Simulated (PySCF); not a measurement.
PySCF input (M06-2X/def2-TZVPD):

```python
from pyscf import gto, scf, dft

mol = gto.M(
    atom='''
    C     0.02588439    0.01144456   -1.23030756
    C     0.01695385    0.00512397    0.11335967
    C     0.11826473    0.03420598    1.38645749
    H    -0.96661781   -0.30464710   -1.61705762
    ''',
    basis='def2-tzvpd',
    charge=-1,
    spin=0,
    verbose=4,
)

mf = dft.RKS(mol, xc='m062x').density_fit(auxbasis='def2-universal-jkfit')
mf.grids.level = 4
mf.conv_tol = 1e-9
mf.max_cycle = 100
mf.max_memory = 1500
mf.kernel()
if not mf.converged:
    mf = mf.newton()
    mf.kernel(mf.make_rdm1())
mf.analyze()
```

Output:

```
PySCF version 2.14.0

[INPUT] verbose = 4
[INPUT] num. atoms = 4
[INPUT] num. electrons = 20
[INPUT] charge = -1
[INPUT] spin (= nelec alpha-beta = 2S) = 0
[INPUT] symmetry False subgroup None
[INPUT] Mole.unit = angstrom
[INPUT] Symbol           X                Y                Z      unit          X                Y                Z       unit  Magmom
[INPUT]  1 C      0.025884390000   0.011444560000  -1.230307560000 AA    0.048914408001   0.021627084016  -2.324944337382 Bohr   0.0
[INPUT]  2 C      0.016953850000   0.005123970000   0.113359670000 AA    0.032038133257   0.009682899970   0.214218729871 Bohr   0.0
[INPUT]  3 C      0.118264730000   0.034205980000   1.386457490000 AA    0.223487949896   0.064639934022   2.620024939452 Bohr   0.0
[INPUT]  4 H     -0.966617810000  -0.304647100000  -1.617057620000 AA   -1.826642928027  -0.575699583643  -3.055796029441 Bohr   0.0

nuclear repulsion = 41.7879977729382
number of shells = 44
number of NR pGTOs = 167
number of NR cGTOs = 120
basis = def2-tzvpd
ecp = {}

******** <class 'pyscf.df.df_jk.DFRKS'> ********
method = DFRKS
initial guess = minao
damping factor = 0
level_shift factor = 0
DIIS = <class 'pyscf.scf.diis.CDIIS'>
diis_start_cycle = 1
diis_space = 8
diis_damp = 0
SCF conv_tol = 1e-09
SCF conv_tol_grad = None
SCF max_cycles = 100
direct_scf = False
XC library pyscf.dft.libxc version 7.1.2
    S. Lehtola, C. Steigemann, M. J. T. Oliveira, and M. A. L. Marques,  SoftwareX 7, 1–5 (2018)
XC functionals = m062x
    Y. Zhao and D. G. Truhlar,  Theor. Chem. Acc. 120, 215 (2008)
    Y. Zhao and D. G. Truhlar,  Theor. Chem. Acc. 120, 215 (2008)
radial grids:
    Treutler-Ahlrichs [JCP 102, 346 (1995); DOI:10.1063/1.469408] (M4) radial grids

becke partition: Becke, JCP 88, 2547 (1988); DOI:10.1063/1.454033
pruning grids: <function nwchem_prune>
grids dens level: 4
symmetrized grids: False
atomic radii adjust function: <function treutler_atomic_radii_adjust>
small_rho_cutoff = 0
Set gradient conv threshold to 3.16228e-05
Initial guess from minao.
tot grids = 101536
******** <class 'pyscf.df.df.DF'> ********
auxbasis = def2-universal-jkfit
init E= -114.911680703255
  HOMO = -0.210689897585031  LUMO = -0.157021713812721  gap/eV = 1.46039
cycle= 1 E= -114.688436789081  delta_E= 0.223  |g|= 0.325  |ddm|= 2.43
  HOMO = 0.0201080906419691  LUMO = 0.170420955578803  gap/eV = 4.09022
cycle= 2 E= -114.694328245602  delta_E= -0.00589  |g|= 0.342  |ddm|= 11.7
  HOMO = -0.0294943971032957  LUMO = 0.139821144191831  gap/eV = 4.60731
cycle= 3 E= -114.727137928608  delta_E= -0.0328  |g|= 0.102  |ddm|= 5.13
  HOMO = -0.0443467941149862  LUMO = 0.128503932322563  gap/eV = 4.70351
cycle= 4 E= -114.72975791639  delta_E= -0.00262  |g|= 0.0396  |ddm|= 0.515
  HOMO = -0.044593336177563  LUMO = 0.129622409491986  gap/eV = 4.74065
cycle= 5 E= -114.730166174937  delta_E= -0.000408  |g|= 0.0126  |ddm|= 0.199
  HOMO = -0.0439659070063669  LUMO = 0.130577154813288  gap/eV = 4.74956
cycle= 6 E= -114.730208352017  delta_E= -4.22e-05  |g|= 0.00261  |ddm|= 0.0412
  HOMO = -0.0441173503184586  LUMO = 0.130506204935823  gap/eV = 4.75175
cycle= 7 E= -114.730211518197  delta_E= -3.17e-06  |g|= 0.000392  |ddm|= 0.0275
  HOMO = -0.0441198953034778  LUMO = 0.130532263106769  gap/eV = 4.75253
cycle= 8 E= -114.730211690006  delta_E= -1.72e-07  |g|= 0.000122  |ddm|= 0.0124
  HOMO = -0.0441280112346334  LUMO = 0.13052983568701  gap/eV = 4.75268
cycle= 9 E= -114.730211704859  delta_E= -1.49e-08  |g|= 4.19e-05  |ddm|= 0.00297
  HOMO = -0.0441313971968285  LUMO = 0.130525761944924  gap/eV = 4.75266
cycle= 10 E= -114.7302117063  delta_E= -1.44e-09  |g|= 1.33e-05  |ddm|= 0.000726
  HOMO = -0.0441313964059091  LUMO = 0.130525849615008  gap/eV = 4.75267
cycle= 11 E= -114.730211706437  delta_E= -1.38e-10  |g|= 2.64e-06  |ddm|= 0.000196
  HOMO = -0.0441310589384329  LUMO = 0.130526069033088  gap/eV = 4.75266
Extra cycle  E= -114.730211706443  delta_E= -6.2e-12  |g|= 2.14e-06  |ddm|= 9.11e-05
converged SCF energy = -114.730211706443
**** SCF Summaries ****
Total Energy =                        -114.730211706443271
Nuclear Repulsion Energy =              41.787997772938212
One-electron Energy =                 -240.422705476538908
Two-electron Energy =                   83.904495997157440
Two-electron Coulomb Energy =          100.507338505444011
DFT Exchange-Correlation Energy =      -16.602842508286571
HOMO-LUMO gap [eV] =                     4.752662530377603
**** MO energy ****
MO #1   energy= -10.3586959948621  occ= 2
MO #2   energy= -10.3342694667808  occ= 2
MO #3   energy= -10.312698056145   occ= 2
MO #4   energy= -0.655292246353831 occ= 2
MO #5   energy= -0.531718998379969 occ= 2
MO #6   energy= -0.312984300117567 occ= 2
MO #7   energy= -0.170020444181577 occ= 2
MO #8   energy= -0.15799668032167  occ= 2
MO #9   energy= -0.12867720806145  occ= 2
MO #10  energy= -0.0441310589384329 occ= 2
MO #11  energy= 0.130526069033088  occ= 0
MO #12  energy= 0.173612177187024  occ= 0
MO #13  energy= 0.208558021249683  occ= 0
MO #14  energy= 0.232239816575952  occ= 0
MO #15  energy= 0.25594573113268   occ= 0
MO #16  energy= 0.307534957003745  occ= 0
MO #17  energy= 0.31460838298462   occ= 0
MO #18  energy= 0.334464724049842  occ= 0
MO #19  energy= 0.34397777059479   occ= 0
MO #20  energy= 0.352874779551192  occ= 0
MO #21  energy= 0.360609987081403  occ= 0
MO #22  energy= 0.372060228521384  occ= 0
MO #23  energy= 0.385277229592499  occ= 0
MO #24  energy= 0.413849239001137  occ= 0
MO #25  energy= 0.416213558779658  occ= 0
MO #26  energy= 0.439063683845554  occ= 0
MO #27  energy= 0.445774372549726  occ= 0
MO #28  energy= 0.449320976392678  occ= 0
MO #29  energy= 0.464231486739373  occ= 0
MO #30  energy= 0.474552096705554  occ= 0
MO #31  energy= 0.515284801049795  occ= 0
MO #32  energy= 0.538101147683265  occ= 0
MO #33  energy= 0.556548102246955  occ= 0
MO #34  energy= 0.562296422883939  occ= 0
MO #35  energy= 0.567363672899935  occ= 0
MO #36  energy= 0.581491498016333  occ= 0
MO #37  energy= 0.597090410841413  occ= 0
MO #38  energy= 0.624398591264943  occ= 0
MO #39  energy= 0.643946628884684  occ= 0
MO #40  energy= 0.67806419584587   occ= 0
MO #41  energy= 0.713309469100098  occ= 0
MO #42  energy= 0.734043728962586  occ= 0
MO #43  energy= 0.760328162834718  occ= 0
MO #44  energy= 0.805582473080563  occ= 0
MO #45  energy= 0.807816638490604  occ= 0
MO #46  energy= 0.821673558527293  occ= 0
MO #47  energy= 0.903514630095213  occ= 0
MO #48  energy= 0.94297360284736   occ= 0
MO #49  energy= 0.970148906371757  occ= 0
MO #50  energy= 0.977808743751305  occ= 0
MO #51  energy= 1.02946407189816   occ= 0
MO #52  energy= 1.09947654197406   occ= 0
MO #53  energy= 1.11805679568783   occ= 0
MO #54  energy= 1.15085909765759   occ= 0
MO #55  energy= 1.16738564160667   occ= 0
MO #56  energy= 1.20016587709985   occ= 0
MO #57  energy= 1.33689242433558   occ= 0
MO #58  energy= 1.34705897289591   occ= 0
MO #59  energy= 1.34711183527902   occ= 0
MO #60  energy= 1.3921191111342    occ= 0
MO #61  energy= 1.46253615765233   occ= 0
MO #62  energy= 1.5873765274073    occ= 0
MO #63  energy= 1.68612328509716   occ= 0
MO #64  energy= 1.70062546552141   occ= 0
MO #65  energy= 1.75778217859862   occ= 0
MO #66  energy= 1.77874674231164   occ= 0
MO #67  energy= 1.78403304986505   occ= 0
MO #68  energy= 1.82955024609176   occ= 0
MO #69  energy= 1.95935083065427   occ= 0
MO #70  energy= 2.02228508273584   occ= 0
MO #71  energy= 2.04502720186668   occ= 0
MO #72  energy= 2.09244099194048   occ= 0
MO #73  energy= 2.10580809443977   occ= 0
MO #74  energy= 2.16531753403389   occ= 0
MO #75  energy= 2.20215149669002   occ= 0
MO #76  energy= 2.2453726821214    occ= 0
MO #77  energy= 2.37787781489214   occ= 0
MO #78  energy= 2.53339745396663   occ= 0
MO #79  energy= 2.65574962048719   occ= 0
MO #80  energy= 2.67289055229591   occ= 0
MO #81  energy= 2.76730234531558   occ= 0
MO #82  energy= 2.76869941318221   occ= 0
MO #83  energy= 2.8012558344434    occ= 0
MO #84  energy= 2.85597695263696   occ= 0
MO #85  energy= 2.93888078936993   occ= 0
MO #86  energy= 2.96141790111578   occ= 0
MO #87  energy= 3.02767353613442   occ= 0
MO #88  energy= 3.07387219217426   occ= 0
MO #89  energy= 3.09707295079415   occ= 0
MO #90  energy= 3.12571682894248   occ= 0
MO #91  energy= 3.13742271407563   occ= 0
MO #92  energy= 3.18256798806277   occ= 0
MO #93  energy= 3.26759022366738   occ= 0
MO #94  energy= 3.328758352751     occ= 0
MO #95  energy= 3.34820131009024   occ= 0
MO #96  energy= 3.39847803431505   occ= 0
MO #97  energy= 3.42251931836961   occ= 0
MO #98  energy= 3.4324460394267    occ= 0
MO #99  energy= 3.48975791926235   occ= 0
MO #100 energy= 3.50311456691155   occ= 0
MO #101 energy= 3.55542714339289   occ= 0
MO #102 energy= 3.61133142253293   occ= 0
MO #103 energy= 3.6119785452906    occ= 0
MO #104 energy= 3.64358860148541   occ= 0
MO #105 energy= 3.67324244756486   occ= 0
MO #106 energy= 3.73812177514576   occ= 0
MO #107 energy= 4.05245745546946   occ= 0
MO #108 energy= 4.05423995161042   occ= 0
MO #109 energy= 4.139067940304     occ= 0
MO #110 energy= 4.40705349149629   occ= 0
MO #111 energy= 4.45216377262346   occ= 0
MO #112 energy= 4.51358963734337   occ= 0
MO #113 energy= 4.63269283223014   occ= 0
MO #114 energy= 5.12163191040759   occ= 0
MO #115 energy= 5.16163506807003   occ= 0
MO #116 energy= 5.16457434660755   occ= 0
MO #117 energy= 5.38318039401019   occ= 0
MO #118 energy= 22.4289592234207   occ= 0
MO #119 energy= 22.5803581053624   occ= 0
MO #120 energy= 23.8031013708947   occ= 0
 ** Mulliken pop on meta-lowdin orthogonal AOs  **
 ** Mulliken pop  **
pop of  0 C 1s            1.99994
pop of  0 C 2s            1.33565
pop of  0 C 3s            0.01636
pop of  0 C 4s            0.00221
pop of  0 C 5s            0.00105
pop of  0 C 6s            0.00052
pop of  0 C 2px           1.22363
pop of  0 C 2py           0.59157
pop of  0 C 2pz           1.20693
pop of  0 C 3px           0.00685
pop of  0 C 3py           0.00116
pop of  0 C 3pz           0.00926
pop of  0 C 4px           0.00089
pop of  0 C 4py           0.00055
pop of  0 C 4pz           0.00458
pop of  0 C 3dxy          0.00175
pop of  0 C 3dyz          0.00132
pop of  0 C 3dz^2         0.00386
pop of  0 C 3dxz          0.00123
pop of  0 C 3dx2-y2       0.00295
pop of  0 C 4dxy          0.00020
pop of  0 C 4dyz          0.00014
pop of  0 C 4dz^2         0.00026
pop of  0 C 4dxz          0.00139
pop of  0 C 4dx2-y2       0.00036
pop of  0 C 5dxy          0.00011
pop of  0 C 5dyz          0.00064
pop of  0 C 5dz^2         0.00129
pop of  0 C 5dxz          0.00553
pop of  0 C 5dx2-y2       0.00023
pop of  0 C 4f-3          0.00007
pop of  0 C 4f-2          0.00004
pop of  0 C 4f-1          0.00003
pop of  0 C 4f+0          0.00071
pop of  0 C 4f+1          0.00021
pop of  0 C 4f+2          0.00008
pop of  0 C 4f+3          0.00004
pop of  1 C 1s            1.99994
pop of  1 C 2s            0.96658
pop of  1 C 3s            0.01018
pop of  1 C 4s            0.00315
pop of  1 C 5s            0.00185
pop of  1 C 6s            0.00066
pop of  1 C 2px           1.01527
pop of  1 C 2py           1.07269
pop of  1 C 2pz           1.08383
pop of  1 C 3px           0.00238
pop of  1 C 3py           0.00133
pop of  1 C 3pz           0.01011
pop of  1 C 4px           0.00027
pop of  1 C 4py           0.00015
pop of  1 C 4pz           0.00271
pop of  1 C 3dxy          0.00007
pop of  1 C 3dyz          0.00039
pop of  1 C 3dz^2         0.00286
pop of  1 C 3dxz          0.00365
pop of  1 C 3dx2-y2       0.00013
pop of  1 C 4dxy          0.00008
pop of  1 C 4dyz          0.00018
pop of  1 C 4dz^2         0.00010
pop of  1 C 4dxz          0.00154
pop of  1 C 4dx2-y2       0.00012
pop of  1 C 5dxy          0.00007
pop of  1 C 5dyz          0.00071
pop of  1 C 5dz^2         0.00242
pop of  1 C 5dxz          0.00661
pop of  1 C 5dx2-y2       0.00010
pop of  1 C 4f-3          0.00000
pop of  1 C 4f-2          0.00003
pop of  1 C 4f-1          0.00083
pop of  1 C 4f+0          0.00366
pop of  1 C 4f+1          0.00081
pop of  1 C 4f+2          0.00005
pop of  1 C 4f+3          0.00000
pop of  2 C 1s            1.99995
pop of  2 C 2s            1.53745
pop of  2 C 3s            0.03171
pop of  2 C 4s            0.00242
pop of  2 C 5s            0.00068
pop of  2 C 6s            0.00028
pop of  2 C 2px           1.03601
pop of  2 C 2py           0.45856
pop of  2 C 2pz           1.34701
pop of  2 C 3px           0.00380
pop of  2 C 3py           0.00043
pop of  2 C 3pz           0.00748
pop of  2 C 4px           0.00127
pop of  2 C 4py           0.00083
pop of  2 C 4pz           0.00605
pop of  2 C 3dxy          0.00004
pop of  2 C 3dyz          0.00133
pop of  2 C 3dz^2         0.00728
pop of  2 C 3dxz          0.00261
pop of  2 C 3dx2-y2       0.00007
pop of  2 C 4dxy          0.00000
pop of  2 C 4dyz          0.00005
pop of  2 C 4dz^2         0.00033
pop of  2 C 4dxz          0.00042
pop of  2 C 4dx2-y2       0.00001
pop of  2 C 5dxy          0.00001
pop of  2 C 5dyz          0.00034
pop of  2 C 5dz^2         0.00069
pop of  2 C 5dxz          0.00137
pop of  2 C 5dx2-y2       0.00002
pop of  2 C 4f-3          0.00002
pop of  2 C 4f-2          0.00000
pop of  2 C 4f-1          0.00003
pop of  2 C 4f+0          0.00061
pop of  2 C 4f+1          0.00009
pop of  2 C 4f+2          0.00001
pop of  2 C 4f+3          0.00001
pop of  3 H 1s            0.91102
pop of  3 H 2s            0.00606
pop of  3 H 3s            0.00194
pop of  3 H 2px           0.00341
pop of  3 H 2py           0.00087
pop of  3 H 2pz           0.00180
pop of  3 H 3px           0.00484
pop of  3 H 3py           0.00074
pop of  3 H 3pz           0.00090
 ** Mulliken atomic charges  **
charge of    0C =     -0.42364
charge of    1C =     -0.19555
charge of    2C =     -0.44925
charge of    3H =      0.06843

WARN: System has nonzero charge -1; the dipole moment is origin-dependent.
Location of origin: [0. 0. 0.]

Dipole moment(X, Y, Z, Debye): -1.57838, -0.49977, -1.74045
```

It need not be the lowest isomer of its formula.
